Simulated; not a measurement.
`C=[CH][ZnH]` + `BN` → `BNC=C` + `[ZnH2]` at 298.15 K and 1 bar (substitution at a C–Zn bond).

Computed with an electronic-structure code on PBE0-D4/def2-TZVP structures; ΔE is electronic, products minus reactants. CBS: MP2 limit from def2 TZ/QZ plus the TZ coupled-cluster correction, frozen cores. This one scheme is used for every species. Scalar relativity is left out up to krypton. Each species was taken in one conformer, which may not be the lowest.

```csv
species,CCSD(T)/CBS energy (Eh),H − E (kJ/mol),S (J/(mol·K))
`C=[CH][ZnH]`,-1856.83987,139.3,286.1
`BN`,-81.93499,137.2,228.1
`BNC=C`,-159.21916,230.1,284.8
`[ZnH2]`,-1779.54550,39.9,200.9
```

H − E and S are ideal-gas, rigid-rotor, harmonic terms from PBE0-D4/def2-TZVP, for one conformer and one mirror image of each species. 1 Eh = 2625.50 kJ/mol, R = 8.31446 J/(mol·K).

Question: By hand: ΔE, ΔH, ΔS and ΔG.

Answer: ΔE = (-159.21916) + (-1779.54550) − (-1856.83987) − (-81.93499) = 0.01020 Eh = 26.8 kJ/mol. Δ(H − E) = 230.1 + 39.9 − 139.3 − 137.2 = -6.5, so ΔH = 20.3 kJ/mol. ΔS = 284.8 + 200.9 − 286.1 − 228.1 = -28.5 J/(mol·K). ΔG = 20.3 − 298.15 × (-28.5)/1000 = 28.8 kJ/mol.

Question: By hand: the equilibrium constant, and the temperature at which ΔG would vanish if ΔH and ΔS stayed fixed.

Answer: log₁₀ K = −ΔG/(RT ln 10) = -5.0. ΔH and −TΔS have one sign here, so there is no such temperature.

TΔS isn't small against ΔH here. A doubt of 5 kJ/mol in ΔE shifts log₁₀ K by 0.9 here. Other conformers and mirror images would add mixing entropy, several J/(mol·K) or more a flexible species. These are equilibria of isolated gas molecules and say nothing of rates. Largest T1 diagnostic: 0.016 (customary marks: 0.02 for closed shells, 0.045 for open ones).

Wall-clock times of runs on species here (3 to 10 atoms): PBE0-D4/def2-TZVP relaxation (4 runs), 3.3 to 21 s each; PBE0-D4/def2-TZVP vibrational analysis (4 runs), 9 to 89 s each. They ran on 2 to 4 threads of AMD EPYC 7R43 or Arm Neoverse V1 (where recorded). Some hosts were shared with other jobs. The program was a development build.
